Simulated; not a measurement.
# Competing steps

Reactants: CH₆OSSi ([CH3][O][SiH2][SH]) (brackets give SMILES or just the links). Saddle points were found for several chosen steps; others may exist. Gas-phase electronic energies, without zero-point energy, by CCSD(T) at an estimated basis limit (MP2 extrapolated from triple and quadruple zeta, plus CCSD(T) − MP2 in triple zeta); the program, def2-TZVPP and QZVPP, frozen cores, on PBE0-D4/def2-TZVP structures. Extrapolation: Hartree–Fock as exp(−7.88 √X), correlation as X^−2.97. No counterpoise correction.

(1) Rank the steps by the energy of their saddle points, lowest first, and give each saddle's height above the lowest. (An estimate is asked for; the value comes from the calculation.)
A. 1,2-elimination, to SiH₂S ([SiH2][S]) + CH₄O ([CH3][OH]), still joined by a dative O–Si bond (breaks or loosens H–S, O–Si; forms H–O)
B. ring closure by C–H transfer, to CH₄OSi ([CH2]1[O][SiH2]1) + H₂S (breaks or loosens C–H, S–Si; forms C–Si, H–S)

(2) Does the lowest of these saddles lead to the lowest end structure (the products still in contact)? (A judgement: the text doesn't fix the answer.)

No T1 diagnostic of these runs exceeds 0.013.

For scale, one of the runs: CCSD(T)/def2-TZVPP, 230 basis functions (an equivalent command: `dft run in.yaml --threads 4`). Hardware: 4 CPU threads, shared host. Wall time 84 s; peak host memory 3.8 GiB.

Results:

(1) Computed: A (0.00 kcal/mol), B (45.57 kcal/mol). Heights count from the lowest.

The lowest of these saddles lies at 35.89 kcal/mol relative to the reactant.

(2) By the calculation: Yes. Relative to the reactant, the ends lie at 29.60 (SiH₂S ([SiH2][S]) + CH₄O ([CH3][OH])); 58.15 (CH₄OSi ([CH2]1[O][SiH2]1) + H₂S) kcal/mol.
